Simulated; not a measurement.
Correlation energies of C3H2F4, SMILES `F/C=C/C(F)(F)F` by basis set

```csv
atom,x (Å),y (Å),z (Å)
F1,-1.620,1.441,-1.378
C2,-0.870,0.437,-0.947
C3,-0.136,0.543,0.143
C4,0.705,-0.581,0.628
F5,1.998,-0.231,0.686
F6,0.620,-1.665,-0.154
F7,0.352,-0.954,1.867
H8,-0.934,-0.442,-1.576
H9,-0.115,1.452,0.731
```

The species carries charge 0 and has multiplicity 1. All single points use the PBE0-D4/def2-TZVP geometry. Frozen core, restricted reference, the Gaussian-basis code of the program. CBS rows extrapolate triple and quadruple zeta; past MP2 they add the triple-zeta difference.

```csv
basis,HF (Eh),MP2 corr.
def2-SVP,-512.09796,-1.11621
def2-TZVPP,-512.72958,-1.45592
def2-QZVPP,-512.75160,-1.58356
cc-pV(D+d)Z,-512.53279,-1.12484
cc-pV(T+d)Z,-512.70259,-1.46450
cc-pV(Q+d)Z,-512.74237,-1.58946
```

Task: Estimate the CCSD correlation energy and the (T) correction in each basis where they were run (hartree).

Result: 
| basis | CCSD corr. | (T) |
| --- | --- | --- |
| def2-SVP | -1.14588 | -0.02720 |
| def2-TZVPP | -1.47201 | -0.05165 |
| CBS(def2) | -1.69421 | as TZ |
| cc-pV(D+d)Z | -1.15379 | -0.02804 |
| cc-pV(T+d)Z | -1.47804 | -0.05265 |
| CBS(cc) | -1.69194 | as TZ |

Wall-clock times of runs on this molecule (9 atoms): PBE0-D4/def2-SVP single point, 1.4 s on 2 threads; PBE0-D4/def2-TZVP vibrational analysis, 76 s on one NVIDIA H100 GPU, with 2 threads. The processor wasn't recorded. Some GPUs were shared with other jobs. The program was a development build.
